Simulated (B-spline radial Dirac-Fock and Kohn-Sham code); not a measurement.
# X-ray emission lines of At⁴⁵⁺

System: At⁴⁵⁺, configuration [Kr] 4d4.

Input file task.json (cfg lists n, l and occupation; rrms is the nuclear radius in fm):

```json
{"items": [{
  "Z": 85,
  "q": 45,
  "cfg": [[1, 0, 2], [2, 0, 2], [2, 1, 6], [3, 0, 2], [3, 1, 6], [3, 2, 10], [4, 0, 2], [4, 1, 6], [4, 2, 4]],
  "A": 210,
  "rrms": 5.5391,
  "do": ["binding"]
}]}
```

Launch: `python xray_run.py task.json out`

The computed values come from a radial finite-basis atomic code: Dirac-Fock (average of configuration) total-energy differences with a finite nucleus, the Breit interaction including its frequency dependence, and self-energy and vacuum-polarisation corrections. A line energy is the difference of two single-hole energies; the list is a selection of electric-dipole transitions between resolved j subshells. Electron correlation is not included.

```csv
line,energy (eV),wavelength (Å)
Kβ2' (K-N3),95346.1,0.13004
Kβ2'' (K-N2),95156.7,0.13029
Kβ1 (K-M3),92383.9,0.13421
Kβ3 (K-M2),91782.1,0.13509
Kα1 (K-L3),81513.2,0.15210
Kα2 (K-L2),78941.7,0.15706
Lγ3 (L1-N3),17113.4,0.72449
Lγ2 (L1-N2),16924.0,0.73259
Lγ5 (L2-N1),16070.0,0.77153
Lβ3 (L1-M3),14151.2,0.87614
Lβ1 (L2-M4),13937.7,0.88956
Lβ4 (L1-M2),13549.4,0.91505
Lβ6 (L3-N1),13498.5,0.91851
Lη (L2-M1),12528.0,0.98966
Lα1 (L3-M5),11491.2,1.0789
Lα2 (L3-M4),11366.2,1.0908
Lℓ (L3-M1),9956.5,1.2453
M1-N3,3876.5,3.1984
M1-N2,3687.0,3.3627
M2-N1,3229.6,3.8391
M3-N1,2627.8,4.7182
M4-N3,2466.7,5.0263
Mζ1 (M5-N3),2341.7,5.2946
Mζ2 (M4-N2),2277.3,5.4445
```
